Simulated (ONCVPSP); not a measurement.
# Plane-wave convergence, ONCV potential for Hf (Z = 72)

ONCVPSP 4.0.1 input, shortened (lines: element, Z, core and valence counts, functional; n l f; lmax; l rc ep ncon nbas qcut; lloc lpopt rc5 dvloc0; l nproj debl; icmod fcfact rcfact), revPBE, scalar-relativistic:

```
  Hf 72.00   10    4  -102130      upf
    1    0    2.00
    2    0    2.00
    2    1    6.00
    3    0    2.00
    3    1    6.00
    3    2   10.00
    4    0    2.00
    4    1    6.00
    4    2   10.00
    4    3   14.00
    5    0    2.00
    5    1    6.00
    5    2    2.00
    6    0    2.00
    2
    0    1.85    0.00    4    7    7.70
    1    1.40    0.00    5    9    4.70
    2    1.95    0.00    4    8    4.70
    4    5    1.20    4.00
    0    2    2.20
    1    2    0.40
    2    3    1.80
    2    0.70    1.20
```

In the p channel the program set the typed energies aside and used -1.307, 0.250 Ha.

**Question.** For each optimised wave give the share of its norm inside rc, the residual kinetic energy above qcut (Ha) and the cutoffs (Ha) for errors of 10, 1, 0.1 and 0.01 mHa per electron.

**Answer.**

| wave | norm inside rc | residual KE | 10 mHa | 1 mHa | 0.1 mHa | 0.01 mHa |
| --- | --- | --- | --- | --- | --- | --- |
| 5s | 0.955 | 2.1e-07 | 13.8 | 18.4 | 21.9 | 24.9 |
| 6s | 0.061 | 1.7e-07 | 10.6 | 16.7 | 21.2 | 24.9 |
| 5p | 0.601 | 2.6e-02 | 29.9 | 115.2 | 135.2 | 148.5 |
| p projector 2 | 0.077 | 6.3e-03 | 7.3 | 32.9 | 109.5 | 170.6 |
| 5d | 0.395 | 1.0e-03 | 8.3 | 11.3 | 34.8 | 59.7 |
| d projector 2 | 0.109 | 3.1e-03 | 9.5 | 12.4 | 21.9 | 40.8 |
| d projector 3 | 0.166 | 1.1e-02 | 11.2 | 14.8 | 27.7 | 57.0 |

The occupied waves need 115 Ha and 135 Ha for 1 and 0.1 mHa. 1 of 4 tests not solved or not reliable.

Cost: the ONCVPSP run behind this took 6.4 s of wall time on one thread (processor not recorded).
